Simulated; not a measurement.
Input:

Input:
```yaml
crystal:
  periodic: [false, false, false]
  atoms:
    - {symbol: C, position_ang: [-0.01841796, -0.01463781, -0.58537806]}
    - {symbol: O, position_ang: [0.13896265, 0.04111335, 0.57449014]}
    - {symbol: H, position_ang: [-1.00119339, -0.24107996, -1.08365280]}
basis:
  gaussian:
    orbitals: cc-pVTZ
hamiltonian:
  xc: pbe
magnetization: {spin_polarized: true, initial_magnetization: 1}
correlation: {method: rpa, electrons: outside_noble_gas}
```

**Question.** Which total energy does the run end on?

**Answer.** -113.85273 Eh (RPA@PBE/cc-pVTZ). The basis has 74 functions.
